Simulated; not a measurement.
Results of a calculation; reference values are marked as such.
Q: Species: neutral meitnerium. Configuration: [Rn] 5f14 6d7.5 7s1.5 (fractional occupations, a model configuration). Code: a radial shooting solver on a logarithmic mesh with Libxc functionals. Model: scalar-relativistic Kohn-Sham, SCAN, spin-polarised, spherical densities, finite nucleus; open shells are filled with parallel spins first (spin-orbit coupling, left out, can overturn this in heavy ions); meta-GGA in the generalised Kohn-Sham scheme; Fermi nuclear charge, rms radius 6.02 fm (estimated from 0.836 A^(1/3) + 0.57 fm). Some entries of the table are withheld. Estimate them.

orbital  occ.  eigenvalue (hartree)  <1/r> (bohr^-1)
1s up       1             -6564.966            174.5
1s down     1             -6564.965            174.5
2s up       1             -1320.119            41.25
2s down     1             -1320.117            41.25
2p up       3             -1010.862            30.23
2p down     3             -1010.860            30.23
3s up       1             -351.5709            14.81
3s down     1             -351.5701            14.81
3p up       3             -268.5170            11.82
3p down     3             -268.5160            11.82
3d up       5             -214.9275            10.67
3d down     5             -214.9257            10.67
4s up       1             -98.98967            6.472
4s down     1             -98.98669            6.472
4p up       3             -72.04043            5.353
4p down     3             -72.03825            5.353
4d up       5             -51.53997            4.795
4d down     5             -51.53721            4.795
4f up       7             -32.11584            4.438
4f down     7             -32.11289            4.438
5s up       1             -24.78837            3.039
5s down     1             -24.78089            3.039
5p up       3             -15.94535            2.520
5p down     3             -15.94035            2.520
5d up       5              -8.57248            2.149
5d down     5              -8.56746            2.149
6s up       1              -4.06522            1.347
6s down     1              -4.03600            1.350
6p up       3                   (1)            1.027
5f up       7              -1.82124            1.680
6p down     3                   (2)            1.027
5f down     7              -1.80853            1.684
7s up       1              -0.31125           0.4662
7s down   0.5              -0.27669           0.4743
6d up       5              -0.22567           0.6493
6d down   2.5              -0.18251           0.6504

A: 
(1) 6p up eigenvalue (hartree): -1.84824
(2) 6p down eigenvalue (hartree): -1.81176

The calculation behind this took 0.37 s on one thread (processor not recorded).
